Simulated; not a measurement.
The same group exchange along the group B, Al, Ga.

Calculated with an electronic-structure code (gas phase, PBE0-D4/def2-TZVP geometries, no zero-point term in ΔE). CCSD(T)/CBS is the MP2 limit (def2-TZVPP, def2-QZVPP) plus CCSD(T) − MP2 in def2-TZVPP, frozen cores. This one scheme is used for every species. Functionals use def2-TZVPP. For Ga outer-core shells are correlated without core-valence functions, which leaves a few kJ/mol of doubt a bond. Scalar relativity is left out up to krypton. One conformer a species, not always the lowest.

```
                                                 reaction  ωB97X-V (eV)
                `O=CBF` + `NC(F)S` → `NC(F)(S)C=O` + `BF`         -0.11
`O=[CH][AlH][F]` + `NC(F)S` → `NC(F)(S)C=O` + `[F][AlH2]`         -0.22
`O=[CH][GaH][F]` + `NC(F)S` → `NC(F)(S)C=O` + `[F][GaH2]`         -0.27
```

Give the CCSD(T)/CBS values in the same order. (An estimate is asked.)

The program gave: -0.09, -0.18, -0.23 eV.

Largest T1 diagnostic: 0.016, for `O=[CH][GaH][F]`.

Wall times of runs on species here: PBE0-D4/def2-TZVP vibrational analysis (7 runs), 2.1 to 85 s each. They ran on 2 to 4 threads of various Arm Neoverse and Intel Xeon processors (where recorded). Some shared hosts; development build.
